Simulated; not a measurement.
Values are calculated unless marked as measured or tabulated.
Problem. Coulomb parameter of the 3d shell of the cobalt ion Co3+ in the model configuration [Ar] 3d5 4p1, as a second difference U = [E(n + 0.5) + E(n - 0.5) - 2 E(n)] / (0.5)^2 with all orbitals relaxed. "Bare": the charge of the atom changes with n. "Screened": the 4p shell takes up the change at fixed total charge, which measures U(3d,3d) + U(4p,4p) - 2 U(3d,4p). Code: a radial shooting solver on a logarithmic mesh with Libxc functionals. Model: Dirac Kohn-Sham, PBE, spin-unpolarised, spherical densities, finite nucleus; open shells are shared between the two j in proportion to 2j + 1; Fermi nuclear charge, rms radius 3.7875 fm. Estimate both.

Solution. U(bare) = 20.569 eV, U(screened by 4p) = 6.406 eV.

Cost: 5 timed runs behind this needed 0.12 to 0.13 s of wall time each (median 0.13 s), on one thread of Arm Neoverse N1. The hosts were shared, so the times are rough.
